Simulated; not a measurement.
Shift of the 1s eigenvalue on ionisation to the NIST ground configuration of the next ion, ion minus parent (eV) across the periodic table, ions of charge +2 in their NIST ground configurations, period by period with the f blocks last; some elements are not shown. Calculated with a radial shooting solver on a logarithmic mesh with Libxc functionals: scalar-relativistic Kohn-Sham, PBE, spin-unpolarised, spherical densities, finite nucleus; Fermi nuclear charge, rms radius of each element as measured or else 0.836 A^(1/3) + 0.57 fm.

Be -53.64  B -20.21  C -23.34  N -26.97  O -29.07  F -31.10  Ne -33.10
Mg -36.99  Al -14.47  Si -15.77  P -15.62  S -16.74  Cl -17.85  Ar -18.95
K -20.05  Ca -21.13  Sc -16.82  Ti -17.27  V -17.77  Cr -18.30  Mn -18.84  Fe -19.38  Co -19.92  Ni -20.46  Cu -21.00  Zn -21.53  Ga -13.58  Ge -14.40  As -13.45  Se -14.12  Br -14.80  Kr -15.47
Rb -16.13  Sr -16.79  Zr -13.14  Nb -13.64  Mo -14.15  Tc -14.67  Ru -15.20  Rh -15.72  Pd -16.24  Ag -16.75  Cd -17.27  In -11.77  Sn -12.31  Sb -11.31  Te -11.78  I -12.24  Xe -12.70
Cs -13.16  Ba -13.62  Lu -9.43  Hf -12.28  Ta -12.65  W -13.03  Re -13.42  Os -13.81  Ir -14.20  Pt -14.60  Au -14.99  Hg -15.38  Tl -11.63  Pb -12.08  Bi -10.62  Po -10.97  At -11.34  Rn -11.70
Fr -12.05  Ra -12.41  Lr -9.43  Rf -9.78  Db -9.74  Sg -9.94  Bh -10.16  Hs -12.66
La -10.66  Ce -17.03  Pr -17.10  Nd -17.22  Pm -17.36  Sm -17.52  Eu -17.67  Gd -11.33  Tb -17.99  Dy -18.14  Ho -18.29  Er -18.43  Tm -18.57  Yb -18.71
Ac -7.86  Th -9.43  Pa -9.52  U -13.67  Np -14.00  Pu -14.32  Am -14.64  Cm -14.95  Bk -15.25  Cf -15.54  Es -15.83  Fm -16.12  Md -16.39  No -16.66

Run times: 206 timed runs behind this took 0.02 to 3.3 s of wall time each (median 0.12 s), on one thread (processor not recorded).
